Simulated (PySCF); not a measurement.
Two species compared at the same levels of theory.

First species: C₆H₁₂P₂.
SMILES: `CP(P)C1=CCCC1`

Second species: C₆H₈O₂S.
SMILES: `CCC1=CS(=O)(=O)C=C1`

Levels: PBE0/pcSseg-1 for HOMO energy, LUMO energy and HOMO–LUMO gap. Geometries: GFN2-xTB. All species are isolated and taken at one optimised geometry, non-relativistic unless stated. Electronic properties by PySCF.

The conformers computed, where there is a choice (atom-mapped SMILES and torsion angles):
- `[CH3:1][CH2:2][C:3]1=[CH:4][S:5](=[O:6])(=[O:7])[CH:8]=[CH:9]1`: C1–C2–C3–C4 107°

The conformers of `CP(P)C1=CCCC1` aren't listed.

Values for the first species:

```
HOMO energy   : -6.16 eV
LUMO energy   : 0.15 eV
HOMO–LUMO gap : 6.31 eV
```

Problem. Estimate the same properties for the second species, and the change in each.

Solution. 
```tsv
property	first	second	second less first
HOMO energy	-6.16 eV	-7.56 eV	-1.40 eV
LUMO energy	0.15 eV	-2.27 eV	-2.42 eV
HOMO–LUMO gap	6.31 eV	5.29 eV	-1.02 eV
```

Time and hardware: of two timed runs behind this (PBE0/pcSseg-1 NMR shielding; inputs of 17 to 20 atoms), the shorter took 26 s of wall time and the longer 1.7 min, on one thread (processor not recorded).
